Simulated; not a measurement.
`[AlH2][NH][SiH2][GeH3]` + CH₃OH → `CO[SiH2][GeH3]` + `[NH2][AlH2]` at 400 K and 1 bar (ligand exchange at the Si–N bond).

Isolated molecules relaxed with PBE0-D4/def2-TZVP; ΔE leaves out vibrations. CCSD(T)/CBS adds triple-zeta CCSD(T) − MP2 to the extrapolated MP2 energy (def2 sets, frozen cores). This one scheme is used for every species. For Ge outer-core shells are correlated without core-valence functions, which leaves a few kJ/mol of doubt a bond. Scalar relativity is left out up to krypton. One conformer a species, not always the lowest.

```csv
species,CCSD(T)/CBS energy (Eh),H − E (kJ/mol),S (J/(mol·K))
`[AlH2][NH][SiH2][GeH3]`,-2666.76326,225.2,433.9
CH₃OH,-115.61712,151.2,252.6
`CO[SiH2][GeH3]`,-2483.24690,253.9,414.1
`[NH2][AlH2]`,-299.14566,122.0,272.0
```

H − E and S are ideal-gas, rigid-rotor, harmonic terms from PBE0-D4/def2-TZVP, for one conformer and one mirror image of each species. 1 Eh = 2625.50 kJ/mol, R = 8.31446 J/(mol·K).

**Question.** By hand: ΔE, ΔH, ΔS and ΔG.

**Answer.** ΔE = (-2483.24690) + (-299.14566) − (-2666.76326) − (-115.61712) = -0.01218 Eh = -32.0 kJ/mol. Δ(H − E) = 253.9 + 122.0 − 225.2 − 151.2 = -0.5, so ΔH = -32.5 kJ/mol. ΔS = 414.1 + 272.0 − 433.9 − 252.6 = -0.4 J/(mol·K). ΔG = -32.5 − 400 × (-0.4)/1000 = -32.3 kJ/mol.

**Question.** By hand: the equilibrium constant, and the temperature at which ΔG would vanish if ΔH and ΔS stayed fixed.

**Answer.** log₁₀ K = −ΔG/(RT ln 10) = 4.2. ΔG = 0 at ΔH/ΔS = 81250 K, far beyond where these terms or the molecules hold.

The number of gas molecules stays the same, so ΔS is small and ΔH decides. A doubt of 5 kJ/mol in ΔE shifts log₁₀ K by 0.7 here. Other conformers and mirror images would add mixing entropy, several J/(mol·K) or more a flexible species. Modes under 60 cm⁻¹, often nearly free rotors, make the harmonic entropy too high. These are equilibria of isolated gas molecules and say nothing of rates. Largest T1 diagnostic: 0.012 (customary marks: 0.02 for closed shells, 0.045 for open ones).

Wall times of runs on species here (6 to 12 atoms): PBE0-D4/def2-TZVP relaxation (4 runs), 6 to 44 s each; PBE0-D4/def2-TZVP vibrational analysis (4 runs), 29 s to 3.2 min each. They ran on 2 to 4 threads of Arm Neoverse V1 or Intel Xeon Platinum 8488C (where recorded). Some hosts were shared, and the program was a development build.
